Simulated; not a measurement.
Mt4+, 105 electrons, occupied as [Rn] 5f14 6d5.

All-electron calculation, non-relativistic Kohn-Sham, PBE, spin-polarised, spherical densities, point nucleus; open shells are filled with parallel spins first (spin-orbit coupling, left out, can overturn this in heavy ions); relativity is left out, which matters for an element this heavy. Program: a radial shooting solver on a logarithmic mesh with Libxc functionals.

Energy parts (hartree):
| part | energy |
|---|---|
| total | -38386.1905 |
| kinetic | 38379.8342 |
| electron-nucleus | -90862.0277 |
| Hartree | 14669.7290 |
| exchange-correlation | -573.7259 |

Orbitals (lengths in bohr, moments of r in powers of bohr; r(max) is where P^2 peaks; r(90%) holds 90 % of the orbital's charge):
| orbital | occ. | eigenvalue (hartree) | <r^4> | <1/r> | r(90%) | r(max) |
|---|---|---|---|---|---|---|
| 1s up | 1 | -5251.504 | 1.653e-07 | 108.4 | 0.0246 | 0.009206 |
| 1s down | 1 | -5251.504 | 1.653e-07 | 108.4 | 0.0246 | 0.009206 |
| 2s up | 1 | -944.1133 | 0.00002517 | 25.90 | 0.0881 | 0.04958 |
| 2s down | 1 | -944.1046 | 0.00002517 | 25.90 | 0.0881 | 0.04958 |
| 2p up | 3 | -918.6195 | 0.00001545 | 25.95 | 0.0781 | 0.03829 |
| 2p down | 3 | -918.6127 | 0.00001545 | 25.95 | 0.0781 | 0.03829 |
| 3s up | 1 | -252.9607 | 0.0007681 | 10.35 | 0.206 | 0.1326 |
| 3s down | 1 | -252.9574 | 0.0007681 | 10.35 | 0.206 | 0.1326 |
| 3p up | 3 | -240.0099 | 0.0006550 | 10.33 | 0.198 | 0.1238 |
| 3p down | 3 | -240.0069 | 0.0006550 | 10.33 | 0.198 | 0.1238 |
| 3d up | 5 | -215.7996 | 0.0004034 | 10.30 | 0.177 | 0.09582 |
| 3d down | 5 | -215.7945 | 0.0004034 | 10.30 | 0.177 | 0.09582 |
| 4s up | 1 | -71.15713 | 0.01314 | 4.850 | 0.416 | 0.2830 |
| 4s down | 1 | -71.15236 | 0.01313 | 4.850 | 0.416 | 0.2830 |
| 4p up | 3 | -64.82066 | 0.01304 | 4.784 | 0.416 | 0.2785 |
| 4p down | 3 | -64.81544 | 0.01304 | 4.784 | 0.416 | 0.2785 |
| 4d up | 5 | -52.91343 | 0.01243 | 4.658 | 0.413 | 0.2643 |
| 4d down | 5 | -52.90693 | 0.01243 | 4.658 | 0.413 | 0.2644 |
| 4f up | 7 | -36.14870 | 0.01022 | 4.476 | 0.395 | 0.2174 |
| 4f down | 7 | -36.14251 | 0.01021 | 4.476 | 0.395 | 0.2174 |
| 5s up | 1 | -17.98232 | 0.1924 | 2.374 | 0.811 | 0.5570 |
| 5s down | 1 | -17.97081 | 0.1923 | 2.373 | 0.811 | 0.5571 |
| 5p up | 3 | -15.25172 | 0.2183 | 2.291 | 0.838 | 0.5664 |
| 5p down | 3 | -15.24032 | 0.2180 | 2.290 | 0.838 | 0.5665 |
| 5d up | 5 | -10.31026 | 0.2956 | 2.110 | 0.907 | 0.5869 |
| 5d down | 5 | -10.29786 | 0.2941 | 2.111 | 0.906 | 0.5870 |
| 5f up | 7 | -4.08302 | 0.6802 | 1.749 | 1.12 | 0.6342 |
| 5f down | 7 | -4.06071 | 0.6572 | 1.756 | 1.11 | 0.6341 |
| 6s up | 1 | -4.04084 | 3.996 | 1.052 | 1.73 | 1.144 |
| 6s down | 1 | -3.93643 | 3.891 | 1.064 | 1.72 | 1.136 |
| 6p up | 3 | -3.17366 | 5.680 | 0.9624 | 1.90 | 1.221 |
| 6p down | 3 | -3.05605 | 5.575 | 0.9729 | 1.89 | 1.211 |
| 6d up | 5 | -1.81741 | 14.64 | 0.7618 | 2.42 | 1.454 |
| 6d down | 0 | -1.68508 | 15.29 | 0.7618 | 2.45 | 1.443 |

The highest occupied level is 6d up at -49.454 eV. Summed over all electrons, <r^2> = 50.39 bohr^2, which gives a Langevin (diamagnetic) susceptibility term of -39.9 x 10^-6 cm^3/mol. Virial ratio -V/T = 2.00017. The spin density at the nucleus is -5.725 e/bohr^3 (1s -0.057, 2s -0.196, 3s -0.272, 4s -0.003, 5s 0.645, 6s -5.842). The density falls to 0.001 e/bohr^3 at r = 3.35 bohr.

The run behind this took 0.35 s on one thread (processor not recorded).
